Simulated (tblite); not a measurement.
C5H9FGeO.
SMILES with atom numbers: `[F:1][GeH2:2][O:3][C:4]1=[CH:5][CH2:6][CH2:7][CH2:8]1` (hydrogens: H9, H10 on Ge2; H11 on C5; H12, H13 on C6; H14, H15 on C7; H16, H17 on C8)

Computed with GFN2-xTB (tblite), gas phase: L-BFGS steps from a force-field or distance-geometry start until the largest atomic force falls under 0.01 eV/Å.

Step 14: E = -709.5504 eV
```
atom  x, y, z in Å  |  force x, y, z in eV/Å
F1      3.1949   -0.8796   -1.4839   -0.032  -0.053  -0.064
Ge2     2.9883   -0.1017    0.0656    0.222  -0.056  -0.010
O3      1.5411    0.8328    0.0286   -0.065   0.032  -0.029
C4      0.2730    0.3405    0.0654    0.089  -0.079  -0.081
C5     -0.2269   -0.7518   -0.4932    0.088  -0.160  -0.045
C6     -1.6707   -0.9052   -0.1162   -0.073   0.011   0.012
C7     -2.0475    0.5342    0.2396   -0.025   0.073  -0.084
C8     -0.7641    1.0542    0.8789   -0.067   0.123   0.078
H9      2.8355   -1.2838    0.9942    0.155   0.147  -0.080
H10     4.0445    0.9548    0.0391   -0.031  -0.131   0.144
H11     0.3088   -1.4634   -1.0948    0.070  -0.038  -0.038
H12    -2.2929   -1.3440   -0.8912   -0.013   0.016  -0.093
H13    -1.7340   -1.5301    0.7756   -0.106  -0.180   0.075
H14    -2.9308    0.6307    0.8689    0.050  -0.057   0.004
H15    -2.1964    1.0838   -0.6895   -0.208   0.056  -0.013
H16    -0.6814    0.7098    1.9116   -0.016   0.132   0.160
H17    -0.6483    2.1309    0.8397   -0.037   0.166   0.063
```

Step 15: E = -709.5602 eV
```
atom  x, y, z in Å  |  force x, y, z in eV/Å
F1      3.1951   -0.8832   -1.4821   -0.025  -0.085  -0.157
Ge2     2.9901   -0.1079    0.0599    0.200  -0.010   0.092
O3      1.5449    0.8292    0.0379   -0.052   0.009  -0.051
C4      0.2783    0.3368    0.0690   -0.067  -0.006   0.001
C5     -0.2215   -0.7564   -0.4878   -0.028  -0.115  -0.022
C6     -1.6723   -0.9035   -0.1204   -0.011  -0.044   0.027
C7     -2.0490    0.5347    0.2469    0.007   0.002  -0.083
C8     -0.7618    1.0611    0.8776   -0.079   0.058   0.017
H9      2.8479   -1.2873    0.9887    0.145   0.118  -0.060
H10     4.0295    0.9591    0.0427    0.039  -0.102   0.128
H11     0.3158   -1.4683   -1.0878    0.057  -0.045  -0.029
H12    -2.2926   -1.3284   -0.9084    0.042   0.026  -0.010
H13    -1.7443   -1.5393    0.7663   -0.108  -0.139  -0.011
H14    -2.9304    0.6181    0.8852    0.129  -0.025  -0.062
H15    -2.2050    1.0818   -0.6815   -0.240   0.093  -0.006
H16    -0.6822    0.7261    1.9145    0.015   0.180   0.119
H17    -0.6494    2.1394    0.8179   -0.023   0.083   0.107
```

Task: Estimate the geometry and energy of step 16. (The exact step hangs on the optimiser's Hessian estimate; all steps are aligned on step 15, rigid shifts and turns removed.)

Result: E = -709.5699 eV, largest force 0.259 eV/Å
```
atom  x, y, z in Å  |  force x, y, z in eV/Å
F1      3.1944   -0.8880   -1.4835   -0.016  -0.090  -0.195
Ge2     2.9953   -0.1134    0.0552    0.087   0.038   0.114
O3      1.5476    0.8262    0.0443   -0.015  -0.045  -0.062
C4      0.2818    0.3330    0.0719   -0.179   0.058   0.076
C5     -0.2169   -0.7625   -0.4830   -0.118  -0.033   0.023
C6     -1.6739   -0.9030   -0.1233    0.049  -0.087   0.024
C7     -2.0502    0.5354    0.2515    0.035  -0.064  -0.058
C8     -0.7610    1.0684    0.8770   -0.057  -0.015  -0.049
H9      2.8625   -1.2867    0.9827    0.130   0.050  -0.013
H10     4.0181    0.9598    0.0497    0.132  -0.036   0.105
H11     0.3231   -1.4734   -1.0832    0.029  -0.036  -0.004
H12    -2.2917   -1.3145   -0.9234    0.082   0.028   0.058
H13    -1.7557   -1.5496    0.7586   -0.102  -0.074  -0.102
H14    -2.9283    0.6066    0.8980    0.161   0.005  -0.096
H15    -2.2174    1.0817   -0.6752   -0.237   0.105   0.009
H16    -0.6835    0.7433    1.9193    0.032   0.212   0.043
H17    -0.6512    2.1487    0.8020   -0.012  -0.016   0.126
```

The energy changes by -0.0097 eV. The first-order estimate −F·Δx gives -0.0131 eV and the mean of the old and new forces, exact on a quadratic surface, -0.0097 eV. The step makes an angle of 66° with the force vector and moves no atom by more than 0.020 Å.

The cost below is that of the whole relaxation. Hardware: an Arm Neoverse N1 with one thread, shared host with 64 logical CPUs at a one-minute load of 62. Cost: 1.2 s.
